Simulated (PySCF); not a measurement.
C2H5FGaN, neutral, multiplicity 1. Atoms are numbered in the order given.

```xyz
10

Ga    -0.8824     0.0317    -0.8742
H     -0.8540    -1.3911    -1.5326
H     -2.1117     0.7284    -0.1944
F      0.2813     1.1747    -1.5909
C      2.0206    -0.6172     2.8556
C      1.0804    -0.4677     1.7490
N      0.3441    -0.3459     0.8739
H      2.0018     0.2890     3.4775
H      3.0338    -0.7650     2.4557
H      1.7372    -1.4865     3.4658
```
Charge 0, spin multiplicity 1.

Coordinates come from a ωB97X-D3(BJ)/def2-SVP optimisation. The structure was generated by enumeration; whether it is a known compound was not checked.

The numbers are results of r2SCAN/def2-TZVP (PySCF), not measurements.

ESP charges are fitted to the potential on shells at 1.4 to 2.0 van der Waals radii. Atomic charges (e):

| atom | ESP fit | IAO |
|---|---|---|
| Ga1 | 0.63 | 0.67 |
| H2 | -0.21 | -0.17 |
| H3 | -0.21 | -0.17 |
| F4 | -0.42 | -0.58 |
| C5 | -0.71 | -0.46 |
| C6 | 0.53 | 0.24 |
| N7 | -0.37 | -0.15 |
| H8 | 0.26 | 0.21 |
| H9 | 0.26 | 0.21 |
| H10 | 0.25 | 0.21 |
